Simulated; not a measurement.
A search over several starts for the lowest SCF solution of BCl2Me (CH3BCl2) at the given spin, in a small basis.

```yaml
crystal:
  periodic: [false, false, false]
  atoms:
    - {symbol: B, position_ang: [0.396311, 0.697780, 0.016120]}
    - {symbol: Cl, position_ang: [2.162456, 0.731837, 0.016769]}
    - {symbol: Cl, position_ang: [-0.448424, 2.246599, -0.058339]}
    - {symbol: C, position_ang: [-0.384370, -0.656662, 0.033499]}
    - {symbol: H, position_ang: [-0.457803, -1.019037, -1.017587]}
    - {symbol: H, position_ang: [-1.419314, -0.554827, 0.412358]}
    - {symbol: H, position_ang: [0.151134, -1.445690, 0.597181]}
basis:
  gaussian: {orbitals: def2-SVP, initial_orbitals: start.molden}
hamiltonian: {xc: pbe0, dispersion: d4}
output: {orbitals: {seedname: orbitals}}
```

The file start.molden holds the orbitals of an earlier run on this structure, at another level or in another basis.

```sh
$ dft run in.yaml --threads 4 --pin off --events-out ev --progress --plain --max-ram 3916MiB
```

Output, abridged:

```
Functional definition: PBE0
767 factors; integrals over basis functions are off by at most 1.5e-3 eV
mean field evaluation 1: about -26790.3979 eV, gradient 6.5e0 eV
mean field evaluation 2: about -26790.4563 eV, gradient 8.6e-2 eV
mean field evaluation 4: about -26790.6144 eV, gradient 1.3e-3 eV
mean field evaluation 8: about -26786.8811 eV, gradient 3.9e1 eV
mean field evaluation 16: about -26790.6144 eV, gradient 4.2e-2 eV
mean field -26790.61444676 eV, -984.5369215876 hartree, gradient 4.1e-5 eV, S^2 0.000000; 1 other end points of the search recorded, 0 dependent functions left out
reference -26790.61446801 eV, -984.5369223687 hartree; 24, 24 occupied and 55, 55 virtual orbitals, 767 factors
Total energy: -26790.74404648 eV, -984.5416842897 hartree
```

Hardware: 4 threads of Arm Neoverse V2 on a shared host. Wall time 0.75 s.
